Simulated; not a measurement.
Results of a calculation; reference values are marked as such.
Bh X, 98 electrons, occupied as [Rn] 5f12 (the NIST ground configuration).

Level of theory: Dirac Kohn-Sham, BLYP, spin-unpolarised, spherical densities, finite nucleus; open shells fill j = l - 1/2 first; Fermi nuclear charge, rms radius 5.97 fm (estimated from 0.836 A^(1/3) + 0.57 fm) (a radial shooting solver on a logarithmic mesh with Libxc functionals).

Energy parts (hartree):
total: -41773.7779
kinetic: 56849.2912
electron-nucleus: -112616.8570
Hartree: 14630.8955
exchange-correlation: -637.1076

Orbitals (lengths in bohr, moments of r in powers of bohr; <r^-3> diverges for s and p1/2):
orbital  occ.  eigenvalue (hartree)  <r^-3>  <1/r>
1s1/2       2             -6225.261       -  166.1
2s1/2       2             -1241.241       -  43.79
2p1/2       2             -1206.732       -  44.12
2p3/2       4             -898.3339   62100  27.22
3s1/2       2             -331.7575       -  15.53
3p1/2       2             -315.1557       -  15.52
3p3/2       4             -241.3794   16500  11.02
3d3/2       4             -215.3267    2980  10.92
3d5/2       6             -202.0094    2063  10.19
4s1/2       2             -95.70129       -  6.639
4p1/2       2             -87.72264       -  6.550
4p3/2       4             -67.09118    4729  5.015
4d3/2       4             -54.60509   827.9  4.847
4d5/2       6             -51.11595   553.9  4.586
4f5/2       6             -34.68665   148.2  4.364
4f7/2       8             -33.68027   135.4  4.267
5s1/2       2             -27.25174       -  3.055
5p1/2       2             -23.78615       -  2.949
5p3/2       4             -18.07553    1303  2.356
5d3/2       4             -13.00077   203.1  2.151
5d5/2       6             -12.16422   133.2  2.045
6s1/2       2              -8.25880       -  1.363
6p1/2       2              -7.04202       -  1.264
5f5/2       6              -6.27877   25.08  1.661
5f7/2       6              -6.11433   22.55  1.622
6p3/2       4              -5.81093   276.8  1.036

The highest occupied level is 6p3/2 at -158.12 eV. The density falls to 0.001 e/bohr^3 at r = 2.57 bohr. Summed over all electrons, <r^2> = 31.23 bohr^2, which gives a Langevin (diamagnetic) susceptibility term of -24.7 x 10^-6 cm^3/mol. The electron density at the nucleus is 2.245e+07 e/bohr^3. For comparison, the ionisation energy in NIST's Atomic Spectra Database is 178 eV (theoretical). In exact Kohn-Sham theory the highest level is minus the ionisation energy, but local and semilocal functionals leave it too shallow, through self-interaction and a potential that decays too fast; potentials with the right tail come closer.

Beside tabulated values, note that spin-unpolarised runs miss the spin-polarisation part of the exchange energy of open shells.

Timing: the calculation behind this needed 0.2 s of wall time on one thread (processor not recorded).
